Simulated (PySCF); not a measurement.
# How methods differ on the ionisation energy of Rn(2+)

Rn(2+) [Xe] 4f14 5d10 6s2 6p4 (3P) → Rn(3+) [Xe] 4f14 5d10 6s2 6p3 (4S), as a difference of total energies. All numbers are calculated (PySCF 2.14, the spin-free X2C one-electron Hamiltonian (Gaussian nucleus), in x2c-QZVPPall (16s10p9d6f1g, 142 functions)). The calculations carry no spin-orbit coupling.

```csv
method,ionisation energy (eV)
UHF,27.535
PW91,28.770
revPBE,28.571
```

Spin-orbit coupling is strong in these open shells (close to jj coupling). The scalar numbers leave it out and a first-order estimate fails, so it can dominate the gap to the real levels.

For comparison: 29.4 ± 1 eV (semi-empirical (NIST evaluation); NIST Atomic Spectra Database, ionization energies).
